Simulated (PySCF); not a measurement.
EPR parameters of [C5H8FNSi]+

Compound: C5H8FNSi (charge +1 and doublet state).
Geometry (GFN2-xTB, Å), atoms numbered from 1 in this order:
```xyz
16
C5H8FNSi angstrom
C      2.6080   -0.3725    0.2991
C      1.2488    0.0364   -0.0426
C      0.0390   -0.5621    0.4597
F     -0.0353   -1.5693    1.2836
N     -1.0417    0.0304   -0.0204
Si    -2.8030   -0.3656    0.2977
C     -0.5809    1.0388   -0.8572
C      0.7930    1.0590   -0.8856
H      2.8722   -0.0053    1.2989
H      3.3314    0.0330   -0.4040
H      2.6902   -1.4596    0.3630
H     -3.3195    0.9587    0.6229
H     -2.7161   -1.3180    1.3930
H     -3.2169   -0.8958   -0.9970
H     -1.2817    1.6674   -1.3718
H      1.4050    1.7334   -1.4509
```

As a line formula: `CC1=C(F)N([SiH3])[CH][CH+]1` [radical] (charge +1).

Method used: UKS B3LYP, pcH-1 on C F H N Si, non-relativistic, mean-field spin-orbit, GIAO (PySCF 2.14.0). Isolated species at its GFN2-xTB geometry, gas phase. The geometry wasn't refined by DFT: couplings that depend on bond lengths, twists or pyramidal angles can differ widely from those at the functional's own minimum, by a factor of two or more for some ions and for spin on atoms past the first row. Stability of the SCF solution: not tested.

- g1, g2, g3: 2.00210, 2.00297, 2.00375
- g_iso: 2.00294
- Form of g: rhombic: the two nearest values differ by 47 % of g3 − g1
- ⟨S²⟩: 0.7639 (exact 0.7500)
- α and β electrons: 34, 33

Hyperfine couplings atom by atom, in MHz; T1 to T3 are the principal values of the dipolar part:

```csv
atom,isotope,a_iso,of which spin–orbit,T1,T2,T3,Mulliken spin population
C1,13C,-11.5,0.0,-2.9,-0.7,3.6,-0.01
C2,13C,16.2,-0.1,-26.7,-24.4,51.1,0.29
C3,13C,27.0,0.0,-37.5,-35.9,73.4,0.36
F4,19F,81.7,0.6,-164.6,-149.0,313.6,0.05
N5,14N,-8.1,0.0,-3.9,1.7,2.1,-0.08
Si6,29Si,-0.6,0.0,-0.5,0.0,0.5,0.00
C7,13C,44.7,-0.1,-42.4,-40.0,82.4,0.49
C8,13C,-26.2,0.0,-13.2,6.2,7.0,-0.13
H9,1H,82.4,0.0,-3.9,-1.5,5.3,0.03
H10,1H,6.1,0.0,-2.4,-1.9,4.2,0.00
H11,1H,37.2,0.0,-3.7,-1.1,4.8,0.01
H12,1H,0.0,0.0,-1.5,-1.1,2.6,0.00
H13,1H,-0.7,0.0,-1.5,-1.1,2.6,0.00
H14,1H,0.1,0.0,-1.5,-1.0,2.4,0.00
H15,1H,-36.4,0.0,-20.0,-2.1,22.1,-0.02
H16,1H,3.6,0.0,-3.5,-0.1,3.7,0.00
```

The Mulliken spin populations are largest on C7 (+0.49), C3 (+0.36), C2 (+0.29) and C8 (-0.13). Three atoms exceed +0.15.

C7, the radical centre as drawn in `CC1=C(F)N([SiH3])[CH][CH+]1`, holds a spin population of +0.49 out of 1.

Axes: g2 points within 9° of the C7–H15 bond and g3 points within 1° of the C2–C3 bond.

Under fast tumbling the dipolar parts average out, and these isotropic splittings remain: 1 × 19F (F4, I = 1/2, 2 lines) with 2.92 mT, 3 × 1H (H9/H10/H11, I = 1/2, 4 lines) with 1.49 mT, 1 × 1H (H15, I = 1/2, 2 lines) with 1.30 mT, 1 × 14N (N5, I = 1, 3 lines) with 0.29 mT and 1 × 1H (H16, I = 1/2, 2 lines) with 0.13 mT.

Means are taken over nuclei equivalent by connectivity, which assumes that they swap fast. The three 1H nuclei of mean +41.9 MHz run from 6.1 to 82.4 MHz in the frozen geometry.

The 13C coupling of C7 (44.7 MHz) shows only in satellite lines or after enrichment, since that isotope makes up about 1.07 % of natural carbon.

Examples of negative spin density at the nucleus (bohr⁻³): N5 (-0.0251), C8 (-0.0233) and C1 (-0.0102).

Hardware: an Arm Neoverse V1 with one thread, no GPU (shared host). Cost: 1.8 min wall (with the writing of density and orbital grids), 0.97 GiB resident at most.
